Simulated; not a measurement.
`O[SiH2]/C=C\[SiH2]O` + `O[SiH]1C=C1` → `O[SiH2]O[SiH]1C=C1` + `C=C[SiH2]O`  (ligand exchange at the Si–C bond)

Isolated molecules relaxed with PBE0-D4/def2-TZVP; ΔE leaves out vibrations. CBS: MP2 limit from def2 TZ/QZ plus the TZ coupled-cluster correction, frozen cores. DFT in def2-TZVPP. Each species was taken in one conformer, which may not be the lowest.

(1) Is it downhill or uphill in electronic energy at CCSD(T)/CBS, and by how much? (Best estimate.)

(2) What do these levels give: PBE-D4, r2SCAN-D4, PBE, r2SCAN, PBE0, HF/def2-TZVPP, MP2/def2-TZVPP, CCSD(T)/def2-TZVPP, MP2/def2-QZVPP, SCS-MP2/def2-QZVPP, HF/CBS(def2), CCSD/CBS(def2)? (Estimate.)

Largest T1 diagnostic among the species: 0.012.

Results:

(1) The program gave: Downhill: ΔE = -116.0 kJ/mol.

(2) Computed: PBE-D4 -95.3, r2SCAN-D4 -110.6, PBE -100.3, r2SCAN -111.8, PBE0 -108.4, HF/def2-TZVPP -146.8, MP2/def2-TZVPP -115.6, CCSD(T)/def2-TZVPP -115.0, MP2/def2-QZVPP -117.1, SCS-MP2/def2-QZVPP -122.8, HF/CBS(def2) -150.0, CCSD/CBS(def2) -121.7 kJ/mol.

In def2-TZVPP, CCSD(T) changes the Hartree–Fock value by +31.8 kJ/mol (the triples alone add +5.7 kJ/mol) and MP2 changes it by +31.2 kJ/mol. From PBE to PBE0 (25 % exact exchange), in def2-TZVPP and without D4, ΔE moves by −8.0 kJ/mol.

Wall times of runs on species here (8 to 14 atoms): PBE-D4/def2-TZVPP single point (4 runs), 3.1 to 17 s each on 2 to 4 threads, plus one NVIDIA H100 GPU for one of the runs; PBE0-D4/def2-TZVP vibrational analysis (2 runs), 1.8 to 4 min each on 2 threads. They ran on AMD EPYC 7R13 or Arm Neoverse V1 (where recorded). Some hosts and some GPUs were shared, and the program was a development build.
